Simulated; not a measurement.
Values are calculated unless marked as measured or tabulated.
Species: the strontium ion Sr13+. Configuration: [Ne] 3p6 3d7 4f2 (not the ground configuration).

Code: a radial shooting solver on a logarithmic mesh with Libxc functionals. Model: scalar-relativistic Kohn-Sham, XLYP, spin-polarised, spherical densities, finite nucleus; open shells are filled with parallel spins first (spin-orbit coupling, left out, can overturn this in heavy ions); Fermi nuclear charge, rms radius 4.224 fm.

Energy parts (eV):
| part | energy |
|---|---|
| total | -83620.998 |
| kinetic | 85799.634 |
| electron-nucleus | -192272.932 |
| Hartree | 25366.404 |
| exchange-correlation | -2514.104 |

Orbitals (lengths in bohr, moments of r in powers of bohr; <r^-3> diverges for s and p1/2; r(max) is where P^2 peaks):
orbital  occ.  eigenvalue (eV)  <r^-3>     <r^2>  <1/r>   r(max)
1s up       1        -16353.09       -  0.002066  39.00  0.02553
1s down     1        -16353.09       -  0.002065  39.00  0.02553
2s up       1        -2556.122       -   0.03487  8.724   0.1450
2s down     1        -2551.310       -   0.03479  8.736   0.1449
2p up       3        -2317.550    1813   0.02746  8.518   0.1158
2p down     3        -2313.949    1818   0.02737  8.528   0.1157
3p up       3        -603.6556   327.0    0.2491  2.972   0.4145
3p down     3        -595.7451   324.4    0.2502  2.963   0.4150
3d up       5        -479.6633   44.53    0.2242  2.783   0.3506
3d down     2        -471.1276   44.35    0.2261  2.776   0.3514
4f up       2        -174.5022   1.884     1.401  1.035   0.9765
4f down     0        -169.8643   1.831     1.428  1.025   0.9879

The highest occupied level is 4f up at -174.50 eV. Summed over all electrons, <r^2> = 6.112 bohr^2, which gives a Langevin (diamagnetic) susceptibility term of -4.84 x 10^-6 cm^3/mol. The electron density at the nucleus is 6.096e+04 e/bohr^3 (large components only).

The run behind this needed 0.17 s (wall time) on one thread (processor not recorded).
